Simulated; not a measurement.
Total energies of C₆₄H₆₂, a nanocrystal cut from hexagonal diamond from the program at PBE0-D4/def2-SVP, gas phase (1 Eh = 27.2114 eV = 2625.5 kJ/mol). The reference geometry is relaxed at PBE-D4/def2-SVP.

```json
{"state": "charge 0 singlet", "geometry": "reference", "energy (Eh)": "-2472.11487"}
{"state": "charge 1 doublet", "geometry": "reference", "energy (Eh)": "-2471.86164"}
{"state": "charge -1 doublet", "geometry": "reference", "energy (Eh)": "-2472.04193"}
{"state": "free C atom (triplet)", "geometry": "–", "energy (Eh)": "-37.76066"}
{"state": "free H atom (doublet)", "geometry": "–", "energy (Eh)": "-0.50029"}
```

Single mean-field runs in def2-SVP are fitted with def2-universal-jkfit.

Task: Work out the vertical ionisation energy to the doublet.

Result: E(charge 1 doublet) − E(charge 0 singlet) = -2471.86164 − (-2472.11487) = 0.25323 Eh = 6.89 eV. For comparison, −ε of the highest occupied level is 5.80 eV at this level, 1.09 eV less.

Task: Work out the vertical electron affinity, to the doublet.

Result: E(charge 0 singlet) − E(charge -1 doublet) = -2472.11487 − (-2472.04193) = -0.07294 Eh = -1.98 eV; negative, so the extra electron isn't bound. The basis lacks diffuse functions, which makes affinities too small.

Task: Give the fundamental gap IE − EA, the Mulliken electronegativity (IE + EA)/2 and the hardness (IE − EA)/2.

Result: From the values in Eh: IE − EA = 0.25323 − (-0.07294) = 0.32617 Eh = 8.88 eV; (IE + EA)/2 = 2.45 eV; (IE − EA)/2 = 4.44 eV. The HOMO–LUMO gap of the same run is 7.02 eV, 1.86 eV smaller than the fundamental gap.

Task: What is the binding energy per atom against free atoms?

Result: Atoms: 64 × (-37.76066) + 62 × (-0.50029) = -2447.70022 Eh. Binding: -2447.70022 − (-2472.11487) = 24.41465 Eh = 664.36 eV, or 5.27 eV for each of 126 atoms (no zero-point energy, no counterpoise term).

At PBE0-D4/def2-SVP the highest occupied level of the charge -1 doublet lies above zero (up to 2.97 eV). By energy differences it is unbound by 1.98 eV (vertical, to the charge 0 singlet, at PBE0-D4/def2-SVP) and held by the finite basis.

Run times: 3 timed runs behind this (PBE0-D4/def2-SVP single point; inputs of 126 atoms) took 10 to 31 s of wall time each, on one NVIDIA H100 GPU, with 11 threads of AMD EPYC 7R13. Launch command: `dft run in.yaml --threads 11 --pin off --events-out ev --progress --plain --max-ram 110592MiB --backend cuda --devices 0, --max-vram 75GiB`. The hosts were shared, and the program was a development build.
